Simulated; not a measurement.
All-electron atom: the plutonium ion Pu+ in [Hg] 5f6 6p5 7s1 6d1 (not the ground configuration). All-electron calculation, scalar-relativistic Kohn-Sham, PBE, spin-polarised, spherical densities, point nucleus; open shells are filled with parallel spins first (spin-orbit coupling, left out, can overturn this in heavy ions). Program: a radial shooting solver on a logarithmic mesh with Libxc functionals.

Normalised radial functions P(r) = r R(r), r in bohr:

r,6s up,6p down
0.0007345,0.0596,0.0014
0.001178,0.0795,0.0030
0.001888,0.1026,0.0063
0.003051,0.1248,0.0133
0.004891,0.1351,0.0272
0.007842,0.1148,0.0531
0.01267,0.0382,0.0962
0.02032,-0.0938,0.1463
0.03257,-0.1991,0.1576
0.05264,-0.0918,0.0411
0.08439,0.2198,-0.1776
0.1353,0.1640,-0.1514
0.2187,-0.3630,0.2544
0.3505,0.0295,0.1017
0.562,0.5441,-0.4617
0.9082,-0.5410,0.1453
1.456,-0.9736,0.8765
2.334,-0.3375,0.5751
3.772,-0.0275,0.1225
6.048,-0.0003,0.0066
9.696,0.0000,0.0000

6s up: eigenvalue -58.861 eV, 5 radial nodes at r = 0.0148, 0.0611, 0.157, 0.345, 0.747 bohr, <r> = 1.41 bohr, 90 % of the charge inside 2.00 bohr. 6p down: eigenvalue -27.864 eV, 4 radial nodes at r = 0.0578, 0.164, 0.377, 0.850 bohr, <r> = 1.77 bohr, 90 % of the charge inside 2.57 bohr.

The run behind this needed 0.58 s on one thread (processor not recorded).
